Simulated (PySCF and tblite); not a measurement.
Values are calculated unless marked as measured or tabulated.
5 regioisomers of C8H13NO3Si:

```
isomer                                                                                      SMILES
     A  [CH3:1][O:2][C:3](=[O:4])[c:5]1[cH:6][o:7][c:8]([Si:9]([CH3:10])([CH3:11])[CH3:12])[n:13]1
     B    [CH3:1][O:2][C:3](=[O:4])[c:5]1[n:6][cH:7][o:8][c:9]1[Si:10]([CH3:11])([CH3:12])[CH3:13]
     C  [CH3:1][O:2][C:3](=[O:4])[c:5]1[n:6][cH:7][c:8]([Si:9]([CH3:10])([CH3:11])[CH3:12])[o:13]1
     D    [CH3:1][O:2][C:3](=[O:4])[c:5]1[o:6][cH:7][n:8][c:9]1[Si:10]([CH3:11])([CH3:12])[CH3:13]
     E  [CH3:1][O:2][C:3](=[O:4])[c:5]1[cH:6][n:7][c:8]([Si:9]([CH3:10])([CH3:11])[CH3:12])[o:13]1
```

Each isomer is a Boltzmann average at 298.15 K over at most 4 conformers: GFN2-xTB geometries, energies PBE0/6-31G* (D3(BJ) added where defined), GFN2-xTB thermal terms. Programs: PySCF with density fitting and tblite.

(1) Rank the isomers by free energy at 298.15 K.

At least one structure keeps an imaginary mode at the tight-binding level. The minima are those of GFN2-xTB; planar forms about aryl–S or allylic bonds may be saddles in DFT.

Answers

(1) 
```tsv
isomer	ΔG (kcal/mol)	ΔE, lowest conformer	conformers	largest weight %	rms dipole (D)
B	0.0	0.0	2	95	1.01
E	0.6	2.6	4	42	2.04
A	1.5	3.1	3	53	2.51
D	1.6	1.7	2	88	1.95
C	4.1	5.2	3	63	3.00
```

The calculation behind this (26 atoms in its input) took 19 min of wall time on one thread of Arm Neoverse V1, with a peak memory of 1.1 GiB. The host was shared, so the time is rough.
